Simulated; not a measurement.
Consider the ligand exchange at the Si–N bond: `[SiH3]N[CH2][GeH3]` + H–F → `F[SiH3]` + `N[CH2][GeH3]`.

Calculated with an electronic-structure code (gas phase, PBE0-D4/def2-TZVP geometries, no zero-point term in ΔE). CCSD(T)/CBS adds triple-zeta CCSD(T) − MP2 to the extrapolated MP2 energy (def2 sets, frozen cores). This one scheme is used for every species. Functionals use def2-TZVPP. For Ge outer-core shells are correlated without core-valence functions, which leaves a few kJ/mol of doubt a bond. Scalar relativity is left out up to krypton. Each species was taken in one conformer, which may not be the lowest.

```
           level  ΔE (eV)
          B2PLYP    -0.92
         r2SCANh    -0.89
         r2SCAN0    -0.89
CCSD(T)/def2-SVP    -0.82
```

Problem. What does CCSD(T)/CBS give? (An estimate is asked.)

Solution. The program gave: -0.83 eV. The listed levels differ from it by -0.09, -0.06, -0.06, 0.01 eV.

Largest T1 diagnostic among the species: 0.011.

Leaving LDA and LC-ωPBE aside and taking each functional with its dispersion term where it has one, the values, not all of them listed here, spread over 0.19 eV, from B97M-V to revPBE-D4. LDA lies +0.11 eV from PBE without D4. In def2-TZVPP, CCSD(T) changes the Hartree–Fock value by +0.22 eV (the triples alone add +0.03 eV) and MP2 changes it by +0.24 eV.

CCSD(T)/CBS has its own doubt, a few kJ/mol and more with outer-core shells, so smaller differences from it don't rank the levels.

Wall times of runs on species here (2 to 13 atoms): revPBE-D4/def2-TZVPP single point (4 runs), 0.15 to 1.9 s each; CCSD(T)/def2-SVP single point (4 runs), 0.15 to 6.5 s each; B97M-V/def2-TZVPP single point (4 runs), 0.45 to 8 s each; PBE0-D4/def2-TZVP vibrational analysis (4 runs), 1.2 s to 2.3 min each. They ran on 2 to 4 threads of Intel Xeon Platinum 8488C (where recorded). Some hosts were shared, and the program was a development build.
